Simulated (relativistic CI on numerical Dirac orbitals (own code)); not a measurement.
Radial Dirac CI calculation of La³⁵⁺: levels, rates and radial parameters.

Command:

```sh
python run_levels.py task.json out
```

Input:

```
atom La  Z=57  charge=35  electrons=22
nucleus A=139  rms_radius_fm=4.8550
hamiltonian dirac-coulomb  breit=on  qed=on  c_scale=1
orbitals kli  potential=per-configuration
slater_scale 1
correlation none
mixing on
configurations
  [Ar] 3d4
  [Ne] 3s2 3p5 3d5
  [Ne] 3s2 3p4 3d6
  [Ne] 3s 3p6 3d5
  [Ne] 3p6 3d6
  [Ne] 3s 3p5 3d6
  [Ar] 3d3 4s
  [Ar] 3d3 4p
  [Ne] 3s2 3p4 3d5 4s
  [Ar] 3d3 4d
  [Ne] 3s2 3p4 3d5 4p
  [Ne] 3s2 3p5 3d4 4s
  [Ar] 3d3 4f
  [Ne] 3s2 3p4 3d5 4d
  [Ne] 3s 3p5 3d5 4s
  [Ne] 3s2 3p5 3d4 4p
  [Ne] 3s 3p5 3d5 4p
  [Ne] 3s 3p5 3d5 4d
  [Ne] 3s2 3p5 3d4 4d
  [Ne] 3p6 3d5 4s
end
```

Hardware: one thread of Neoverse-N1, on a shared host. Rates were computed among at most 200 levels.

(1) How large is the problem, and how long does it take?

Answers

(1) 20394 determinants at the lowest M give 20394 levels; 142 SCF iterations in all; about 140 s of CPU and 1.6 GiB at the peak.
